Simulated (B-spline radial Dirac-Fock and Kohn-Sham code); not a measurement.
## X-ray scattering factor of Bk⁸²⁺

System: berkelium as Bk⁸²⁺, configuration [Ne] 3s2 3p3.

The computed values come from an atomic code on a B-spline grid: Dirac-Fock densities. f₀ is the Fourier transform of the spherical electron density, S the Waller-Hartree incoherent function, and s = sin θ/λ. The electron scattering factor follows from the Mott-Bethe formula f_e = 0.023934 Å⁻¹·(Z − f₀)/s².

```tsv
s (Å⁻¹)	f₀	S	f_e (Å)
0	15.000	0.000	–
0.05	14.998	0.003	785.056
0.1	14.991	0.011	196.280
0.15	14.980	0.025	87.247
0.2	14.965	0.045	49.086
0.25	14.945	0.070	31.423
0.3	14.921	0.100	21.828
0.35	14.892	0.136	16.042
0.4	14.860	0.177	12.287
0.45	14.823	0.223	9.713
0.5	14.782	0.274	7.871
0.6	14.687	0.390	5.472
0.7	14.577	0.525	4.026
0.8	14.452	0.677	3.087
0.9	14.313	0.845	2.443
1	14.161	1.027	1.983
1.1	13.996	1.220	1.642
1.2	13.819	1.425	1.383
1.4	13.435	1.860	1.020
1.6	13.018	2.317	0.785
1.8	12.575	2.786	0.624
2	12.116	3.255	0.508
2.5	10.947	4.377	0.330
3	9.827	5.372	0.232
3.5	8.826	6.219	0.172
4	7.971	6.938	0.133
5	6.673	8.106	0.086
6	5.754	9.060	0.061
```

f₀ starts at the number of electrons, 15, and has fallen to half at s ≈ 4.36 Å⁻¹. The sum of ⟨r²⟩ over the electrons is 0.1201 bohr². For an ion f_e diverges as s goes to zero, because of the net charge.
